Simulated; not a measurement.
Am+, configuration [Rn] 5f7 7p1 (not the ground configuration).

Method: scalar-relativistic Kohn-Sham, SCAN, spin-polarised, spherical densities, finite nucleus; open shells are filled with parallel spins first (spin-orbit coupling, left out, can overturn this in heavy ions); meta-GGA in the generalised Kohn-Sham scheme; Fermi nuclear charge, rms radius 5.9048 fm; computed with a radial shooting solver on a logarithmic mesh with Libxc functionals.

Energy parts (eV):
part                       energy
total                  -826423.81
kinetic                 984099.15
electron-nucleus      -2102530.87
Hartree                 305664.76
exchange-correlation    -13656.85

Orbitals (lengths in bohr, moments of r in powers of bohr; r(max) is where P^2 peaks):
orbital	occ.	eigenvalue (eV)	<r^4>	<1/r>	r(max)
1s down	1	-125539.8	1.651e-07	130.0	0.007661
1s up	1	-125539.8	1.651e-07	130.0	0.007661
2s up	1	-23808.75	0.00002221	30.69	0.04592
2s down	1	-23808.70	0.00002221	30.69	0.04592
2p up	3	-19560.30	0.00002090	25.17	0.03961
2p down	3	-19560.25	0.00002090	25.17	0.03961
3s up	1	-6095.043	0.0007805	11.29	0.1302
3s down	1	-6094.385	0.0007804	11.29	0.1302
3p up	3	-4920.210	0.0009551	9.744	0.1337
3p down	3	-4919.459	0.0009550	9.745	0.1337
3d up	5	-3945.307	0.0007430	8.996	0.1097
3d down	5	-3944.638	0.0007428	8.996	0.1097
4s up	1	-1595.309	0.01548	4.931	0.2896
4s down	1	-1594.755	0.01549	4.929	0.2896
4p up	3	-1210.642	0.02181	4.310	0.3107
4p down	3	-1210.142	0.02180	4.309	0.3108
4d up	5	-838.3251	0.02724	3.890	0.3136
4d down	5	-837.7128	0.02720	3.890	0.3136
4f up	7	-451.5746	0.02989	3.547	0.2711
4f down	7	-450.6070	0.02976	3.547	0.2713
5s up	1	-365.0398	0.2701	2.237	0.5974
5s down	1	-362.7602	0.2691	2.243	0.5969
5p up	3	-244.9283	0.4455	1.926	0.6660
5p down	3	-241.9363	0.4455	1.932	0.6637
5d up	5	-121.6052	0.8927	1.610	0.7470
5d down	5	-117.7492	0.9054	1.614	0.7435
6s up	1	-59.3984	6.770	0.9464	1.269
6s down	1	-57.3229	7.210	0.9342	1.271
6p up	3	-31.7802	17.23	0.7395	1.527
6p down	3	-29.6991	17.97	0.7337	1.536
5f up	7	-11.5359	10.85	1.026	0.9613
7p up	1	-6.1766	1100	0.2450	4.473

The highest occupied level is 7p up at -6.177 eV. Summed over all electrons, <r^2> = 84.06 bohr^2, which gives a Langevin (diamagnetic) susceptibility term of -66.6 x 10^-6 cm^3/mol.

Empty levels of this run are not shown, since the potential may be unsettled where no density lies.

The run behind this took 0.38 s (wall time) on one thread (processor not recorded).
